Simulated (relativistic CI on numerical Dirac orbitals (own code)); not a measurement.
# U⁶⁺: N4,5 absorption edge

Computed with this model: Dirac-Coulomb-Breit CI, KLI orbitals optimised for each configuration, a model potential for QED, valence Slater integrals scaled by 0.7, multiplet model of core-to-valence dipole absorption; configurations [Xe] 4f14 5d10 6s2 6p6 → [Kr] 4d9 4f14 5s2 5p6 5d10 5f 6s2 6p6; 300 K; Lorentzian 1.8 eV and Gaussian 0.5 eV FWHM. Energies are those of the free ion, without screening or charge transfer. The branching ratio is the share of the lower-energy edge in the whole absorption, uncertain by about 0.02 where the edges overlap. S is read from ⟨S²⟩ = S(S + 1).

Computed curve for free ion, scaled to 100 at the maximum (points under 2 are left out and the grid is thinned):

(Energy (eV), Intensity): (742.75, 2.0), (743.25, 2.4), (744.00, 3.1), (744.50, 3.7), (745.00, 4.6), (745.75, 6.7), (746.25, 9.0), (746.75, 12.6), (747.50, 23.2), (748.00, 38.2), (748.50, 65.0), (749.25, 100.0), (749.75, 77.9), (750.25, 46.9), (751.00, 22.0), (751.50, 14.5), (752.00, 10.2), (752.75, 6.5), (753.25, 5.1), (753.75, 4.1), (754.50, 3.0), (755.00, 2.5), (755.50, 2.2), (786.00, 2.3), (786.50, 2.8), (787.00, 3.6), (787.75, 5.6), (788.25, 8.0), (788.75, 12.1), (789.50, 25.9), (790.00, 42.8), (790.50, 54.3), (791.25, 34.8), (791.75, 20.4), (792.25, 12.4), (793.00, 6.8), (793.50, 4.9), (794.00, 3.6), (794.75, 2.5), (795.25, 2.0)

The ground state has S = 0.00, and the centroid lies at 763.73 eV.
